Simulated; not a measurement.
Results of a calculation; reference values are marked as such.
Rf+, configuration [Rn] 5f14 6d1 7s2 (the NIST ground configuration).

Code: a radial shooting solver on a logarithmic mesh with Libxc functionals. Model: scalar-relativistic Kohn-Sham, r2SCAN, spin-polarised, spherical densities, finite nucleus; open shells are filled with parallel spins first (spin-orbit coupling, left out, can overturn this in heavy ions); meta-GGA in the generalised Kohn-Sham scheme; Fermi nuclear charge, rms radius 5.95 fm (estimated from 0.836 A^(1/3) + 0.57 fm).

Energy parts (hartree):
| part | energy |
|---|---|
| total | -38465.4239 |
| kinetic | 48113.7199 |
| electron-nucleus | -99988.7641 |
| Hartree | 14001.9380 |
| exchange-correlation | -592.3177 |

Orbitals (lengths in bohr, moments of r in powers of bohr; r(90%) holds 90 % of the orbital's charge):
orbital  occ.  eigenvalue (hartree)      <r^2>  r(90%)
1s down     1             -5799.674  0.0001811  0.0211
1s up       1             -5799.674  0.0001811  0.0211
2s up       1             -1141.460   0.002659  0.0741
2s down     1             -1141.459   0.002659  0.0741
2p up       3             -899.3564   0.002577  0.0752
2p down     3             -899.3556   0.002577  0.0752
3s down     1             -300.0057    0.01712   0.180
3s up       1             -300.0055    0.01712   0.180
3p down     3             -234.4163    0.01948   0.194
3p up       3             -234.4162    0.01948   0.194
3d up       5             -187.9871    0.01647   0.184
3d down     5             -187.9867    0.01647   0.184
4s up       1             -82.32669    0.07708   0.373
4s down     1             -82.32627    0.07708   0.373
4p up       3             -60.97449    0.09362   0.414
4p down     3             -60.97419    0.09362   0.414
4d up       5             -43.19089     0.1011   0.437
4d down     5             -43.19045     0.1011   0.437
4f up       7             -25.70663    0.09411   0.436
4f down     7             -25.70624    0.09410   0.436
5s up       1             -19.77082     0.3105   0.742
5s down     1             -19.76946     0.3106   0.742
5p up       3             -12.88888     0.4050   0.852
5p down     3             -12.88802     0.4050   0.852
5d up       5              -6.66484     0.5383   0.998
5d down     5              -6.66439     0.5382   0.998
6s up       1              -3.20957      1.467    1.63
6s down     1              -3.20264      1.459    1.62
6p up       3              -1.58107      2.387    2.11
6p down     3              -1.56194      2.363    2.09
5f up       7              -0.97246      1.063    1.48
5f down     7              -0.96829      1.052    1.47
7s up       1              -0.47278      10.20    4.35
7s down     1              -0.45051      10.63    4.46
6d up       1              -0.35538      6.892    3.76
6d down     0              -0.32462      7.003    3.81

The highest occupied level is 6d up at -9.670 eV. The electron density at the nucleus is 1.95e+07 e/bohr^3 (large components only). The spin density at the nucleus is 11.14 e/bohr^3 (1s 0.24, 2s -1.50, 3s 0.91, 4s 1.24, 5s 0.74, 6s -31.74, 7s 41.25). Spin moment in Bohr magnetons: 1.

Timing: the calculation behind this took 0.32 s of wall time on one thread (processor not recorded).
